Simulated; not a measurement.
Reactions of C9H20 (`CCC(C(C)C)C(C)C`).

Isolated molecules relaxed with PBE0-D4/def2-TZVP; ΔE leaves out vibrations. CBS: MP2 limit from def2 TZ/QZ plus the TZ coupled-cluster correction, frozen cores. This one scheme is used for every species. Functionals use def2-TZVPP. Triplets are unrestricted, without spin–orbit coupling. Elements past krypton have def2 core potentials. For Sn outer-core shells are correlated without core-valence functions, which leaves a few kJ/mol of doubt a bond. One conformer a species, not always the lowest.

```csv
reaction,HF/CBS(def2) (eV),B2PLYP (eV)
`CCC(C(C)C)C(C)C` + H₂ → `CCC(CC)C(C)C` + CH₄,-1.03,-0.84
`CCC(C(C)C)C(C)C` + `C[CH2][SnH3]` → `C[CH](C)[SnH3]` + `CC(C)C(C)C(C)C`,0.01,0.01
`CCC(C(C)C)C(C)C` → `CC(C)CCC(C)(C)C`,-0.32,-0.24
`CCC(C(C)C)C(C)C` → `CC(C)CC(C)C(C)C`,-0.13,-0.08
`CCC(C(C)C)C(C)C` → `CCC(CC)C(C)C` + `[CH2]` (triplet),2.85,4.34
```

Question: Give the CCSD(T)/CBS values in the same order. (An estimate is asked.)

Answer: the program gave: -0.72, 0.01, -0.21, -0.05, 4.49 eV.

Largest T1 diagnostic: 0.012, for `C[CH2][SnH3]`.

Wall times of runs on species here: CCSD(T)/def2-TZVPP single point (10 runs), 0.1 s to 4.6 min each. They ran on 2 to 6 threads of AMD EPYC 7R13 or Arm Neoverse V2 (where recorded), plus one NVIDIA H100 GPU for 5 of the runs. Some shared hosts and GPUs; development build.
